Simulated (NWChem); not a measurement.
```csv
,SMILES,formula,geometry optimised at
A,C=C/C=C/C#N,C5H5N,B3LYP/6-31G* (spherical d)
B,C/C=C(/F)[SiH3],C3H7FSi,PBE0/def2-SVP
C,O=C/C=N/[SiH3],C2H5NOSi,B3LYP/6-31G* (spherical d)
D,[NH2][Sn][F],"SnNH2F, singlet",PBE-D3(BJ)/def2-SVP
```

Q: Rank by dipole moment, lowest first, as NWChem gives it at M06-2X/def2-SVP; def2 core potentials past Kr. Flexible species stand in one conformer each, which need not be the lowest.

A: B (1.80 D), C (2.07 D), D (3.02 D), A (4.52 D)
